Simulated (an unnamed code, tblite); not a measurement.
Species of one formula, C6H8O2Pd (singlet), each relaxed with PBE-D4/def2-SVP in the unnamed code.

In the def2 sets Pd takes a core potential; there is no spin–orbit coupling. The xTB rows come from tblite. Correlated methods freeze 8 core orbitals; core or outer-core shells of Pd are correlated, in sets that lack core-valence functions.

Run but left out: HF/STO-3G, B2PLYP/def2-TZVP (A: restricted singlet, unstable in another Hartree–Fock run and untested here); HF/def2-TZVP, MP2/def2-TZVP (A: restricted singlet, unstable towards broken spin symmetry).

A: The restricted singlet is unstable towards broken spin symmetry in Hartree–Fock (as tested in another run); at LDA (SPW92)/def2-TZVP, PBE-D4/def2-SVP, PBE-D4/def2-TZVP, BLYP-D4/def2-TZVP and others this wasn't settled. B: At RPA@PBE/def2-TZVP the test of the restricted singlet for broken spin symmetry was undecided.

Other spin states weren't relaxed.

A: Pd(allyl)(malonaldehydate) (C₆H₈O₂Pd)

```
atom    x (Å)    y (Å)    z (Å)
  C1  -1.2987  -1.1503   1.8145
  C2  -1.8256  -1.6665   0.5948
  C3  -2.3775  -0.7353  -0.3329
  C4   1.2570   1.3269  -1.7950
  C5   2.3415   1.4218  -0.9009
  C6   2.3657   0.8947   0.4053
  O7   0.1313   0.7546  -1.6258
  O8   1.4624   0.2361   1.0165
 Pd9  -0.3736  -0.2250   0.1434
 H10  -1.7999  -0.3110   2.3286
 H11  -0.6732  -1.7942   2.4527
 H12  -1.5761  -2.6927   0.2714
 H13  -2.9582   0.1331   0.0258
 H14  -2.5909  -1.0571  -1.3644
 H15   1.3867   1.8214  -2.7890
 H16   3.2331   1.9674  -1.2430
 H17   3.2959   1.0760   0.9980
```

B: Pd(C2H4)2(CO)2 (C6H8O2Pd)

Cartesian coordinates in Å:
```
C -1.827 0.070 -0.685
C -1.909 0.149 0.701
C 1.016 -1.656 0.501
C 1.459 -1.336 -0.745
C 0.886 1.513 1.741
C 0.783 1.817 -1.467
O 1.273 2.036 2.698
O 1.101 2.528 -2.323
Pd 0.201 0.795 0.076
H -2.223 0.876 -1.322
H -1.647 -0.894 -1.188
H -1.802 -0.746 1.332
H -2.355 1.030 1.189
H 1.647 -1.513 1.391
H 0.058 -2.177 0.653
H 0.874 -1.579 -1.646
H 2.462 -0.913 -0.907
```

Q: Estimate their order by electronic energy at PBE0-D4/def2-TZVP, counted from the lowest.

A: A (0.0) < B (9.8), in kcal/mol.

Q: Do the other levels pick the same lowest one?

A: Not BLYP-D4/def2-TZVP, RPA@PBE/def2-TZVP. Energies above each level's lowest (kcal/mol):

```csv
level,A,B
GFN1-xTB,0.0,79.6
GFN2-xTB,0.0,49.0
LDA (SPW92)/def2-TZVP,0.0,19.4
PBE-D4/def2-SVP,0.0,13.8
PBE-D4/def2-TZVP,0.0,5.2
BLYP-D4/def2-TZVP,2.6,0.0
r2SCAN-D4/def2-TZVP,0.0,5.9
PBE0-D4/def2-SVP,0.0,18.0
PBE0-D4/def2-TZVP,0.0,9.8
RPA@PBE/def2-TZVP,9.1,0.0
```
Point groups (tolerance 0.1 Å): A Cs, B not assigned. From def2-SVP to def2-TZVP the PBE0 values move by up to 8.2 kcal/mol, so results in the small set are rough.

Cost on 4 threads of Intel Xeon at 2.6 GHz, for example: PBE-D4/def2-SVP single point in the unnamed code (2 runs), 2.1 to 2.2 s each on 4 threads; PBE0-D4/def2-SVP single point in the unnamed code (2 runs), 2.9 to 3.1 s each on 4 threads; PBE-D4/def2-TZVP single point in the unnamed code (2 runs), 4.7 to 5.5 s each on 4 threads; r2SCAN-D4/def2-TZVP single point in the unnamed code (2 runs), 6.5 to 7 s each on 4 threads; PBE0-D4/def2-TZVP single point in the unnamed code (2 runs), 6.5 to 9 s each on 4 threads. The hosts were shared, so the times are rough. The unnamed code was a development build.
